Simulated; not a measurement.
The germanium ion Ge2+, 30 electrons, occupied as [Ar] 3d9 4s2 4p1 (not the ground configuration). Calculated with a radial shooting solver on a logarithmic mesh with Libxc functionals: Dirac Kohn-Sham, PBEsol, spin-unpolarised, spherical densities, finite nucleus; open shells fill j = l - 1/2 first; Fermi nuclear charge, rms radius 4.0742 fm.

Unscreened Slater integrals over Kohn-Sham orbitals (cm^-1). Large and small components are both included. Empty in this configuration: 4p3/2.

F0(4p1/2,4p1/2): 91534
F0(4p1/2,4s1/2): 98167
G1(4p1/2,4s1/2): 65702
F0(4p1/2,3d5/2): 118180
G3(4p1/2,3d5/2): 8285.9
F0(4p1/2,3d3/2): 118250
G1(4p1/2,3d3/2): 9219.3
F0(4p1/2,4p3/2): 90932
G2(4p1/2,4p3/2): 48094
F0(4s1/2,4s1/2): 106800
F0(4s1/2,3d5/2): 135360
G2(4s1/2,3d5/2): 13076
F0(4s1/2,3d3/2): 135460
G2(4s1/2,3d3/2): 12922
F0(4s1/2,4p3/2): 97392
G1(4s1/2,4p3/2): 64662
F0(3d5/2,3d5/2): 288430
F2(3d5/2,3d5/2): 135960
F4(3d5/2,3d5/2): 85088
F0(3d5/2,3d3/2): 289310
F2(3d5/2,3d3/2): 136350
G2(3d5/2,3d3/2): 136140
G4(3d5/2,3d3/2): 85206
F0(3d5/2,4p3/2): 116760
F2(3d5/2,4p3/2): 24749
G1(3d5/2,4p3/2): 8959.8
G3(3d5/2,4p3/2): 8007.2
F0(3d3/2,3d3/2): 290210
F2(3d3/2,3d3/2): 136750
F0(3d3/2,4p3/2): 116830
F2(3d3/2,4p3/2): 24601
G1(3d3/2,4p3/2): 8854.2
G3(3d3/2,4p3/2): 7925.8
F0(4p3/2,4p3/2): 90345
F2(4p3/2,4p3/2): 47822

Cost: the calculation behind this took 0.15 s of wall time on one thread of Intel Xeon Platinum 8259CL. The host was shared, so the time is rough.
